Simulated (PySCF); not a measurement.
## The 40-electron isoelectronic series, non-relativistic

Calculated with PySCF 2.14 from differences of total energies of unrestricted determinants, without spin-orbit coupling. Each ion has its own even-tempered basis scaled to its charge (18s12p9d4f3g for the first); frozen: [Ar] 3d10. Ionisation energies in eV.

```tsv
ion	configuration	UHF	LDA	PBE	PBE0	r2SCAN	MP2 (outer shells)	NIST (with spin-orbit, Breit and QED)
Dy(26+)	[Kr] 4d4 (5D)	923.80	925.08	924.86	925.06	924.96	924.22	924 ± 4 (t)
Yb(30+)	[Kr] 4d4 (5D)	1172.0	1173.3	1173.1	1173.3	1173.2	1172.4	1175 ± 4 (t)
Hf(32+)	[Kr] 4d4 (5D)	1306.6	1307.9	1307.6	1307.8	1307.7	1306.8	1311 ± 4 (t)
W(34+)	[Kr] 4d4 (5D)	1448.0	1449.4	1449.1	1449.3	1449.2	1448.2	1459.9 ± 1.5 (s)
Os(36+)	[Kr] 4d4 (5D)	1596.4	1597.8	1597.5	1597.7	1597.6	1596.5	1606 ± 5 (t)
Pt(38+)	[Kr] 4d4 (5D)	1751.7	1753.1	1752.8	1753.0	1752.9	1751.8	1763 ± 4 (t)
Hg(40+)	[Kr] 4d4 (5D)	1913.9	1915.3	1915.0	1915.2	1915.0	1913.9	1928 ± 4 (t)
Pb(42+)	[Kr] 4d4 (5D)	2082.8	2084.3	2084.0	2084.2	2083.9	2082.8	2101 ± 4 (t)
Po(44+)	[Kr] 4d4 (5D)	2258.8	2260.3	2260.0	2260.2	2259.9	2258.7	2281 ± 4 (t)
```

(1) Interpolate the row of Er(28+).

Each ion has its own basis, so a series isn't perfectly smooth.

NIST values marked (s) are semi-empirical, (t) theoretical. Open shells are high-spin determinants of the terms that Hund's rules give; for the heavier ions, far from LS coupling, these are not the ground levels.

All relativistic terms are absent from the calculated values; where these lie close to NIST, scalar and spin-orbit shifts of opposite sign can cancel.

Results:

(1) configuration [Kr] 4d4 (5D); UHF 1044.5; LDA 1045.7; PBE 1045.5; PBE0 1045.7; r2SCAN 1045.6; MP2 (outer shells) 1044.8; NIST (with spin-orbit, Breit and QED) 1046 ± 4 (t).
